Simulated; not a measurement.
Reactions of C$_{2}$H$_{6}$InN, SMILES `C=C[NH][InH2]`.

Computed with an electronic-structure code on PBE0-D4/def2-TZVP structures; ΔE is electronic, products minus reactants. CCSD(T)/CBS adds triple-zeta CCSD(T) − MP2 to the extrapolated MP2 energy (def2 sets, frozen cores). This one scheme is used for every species, atoms too. Functionals use def2-TZVPP. B3LYP here is the variant with VWN-RPA as its local correlation; programs differ in this. No spin–orbit coupling; open shells (•) take unrestricted orbitals. Spin–orbit coupling would lower the free atoms: a little for C; strongly for In. Elements past krypton have def2 core potentials. Bonds to In are less sure, by a few kJ/mol each and by 10 to 20 or more in all where they break to atoms, as the def2 sets lack core-valence functions. One conformer a species, not always the lowest. Close contacts that the SMILES don't draw, and that count in the energies: In···N 2.39 Å in `N[SiH2][NH][InH2]`.

```csv
reaction,B3LYP-D4 (kJ/mol),ωB97M-V (kJ/mol),CCSD(T)/CBS(def2) (kJ/mol)
`C=C[NH][InH2]` + `BB(C)Cl` → `C[B](Cl)[InH2]` + `BNC=C`,-122,-126,-120
`C=C[NH][InH2]` → `CC#[N+][InH3-]`,11,5,9
`C=C[NH][InH2]` + `N[SiH2]N[SiH2]Cl` → `N[SiH2][NH][InH2]` + `C=CN[SiH2]Cl`,-8,-16,-21
`C=C[NH][InH2]` + `C#CO` → `C#COC=C` + `[NH2][InH2]`,24,22,23
`C=C[NH][InH2]` + `C=C(C)F` → `C=[C](F)[InH2]` + `C=CNC`,96,95,103
`C=C[NH][InH2]` + `BC=C` → `C=[CH][InH2]` + `BNC=C`,-81,-86,-79
`C=C[NH][InH2]` + `BC1C[SiH2]1` → `[InH2][CH]1C[SiH2]1` + `BNC=C`,-58,-57,-57
`C=C[NH][InH2]` + `C1=C[SiH2]1` → `C=CC1=C[SiH2]1` + `[NH2][InH2]`,-33,-31,-35
`C=C[NH][InH2]` → 2 C• + 6 H• + In• + N•,3377,3387,3376
```

Largest T1 diagnostic: 0.016, for `[NH2][InH2]`.

Wall-clock times of runs on species here (5 to 12 atoms): PBE0-D4/def2-TZVPP single point (20 runs), 0.45 to 6 s each on 2 to 4 threads; PBE0-D4/def2-TZVP vibrational analysis (17 runs), 10 s to 4.5 min each on 2 to 4 threads, plus one NVIDIA H100 GPU for one of the runs. They ran on various AMD EPYC, Arm Neoverse and Intel Xeon processors (where recorded). Some hosts and some GPUs were shared, and the program was a development build.
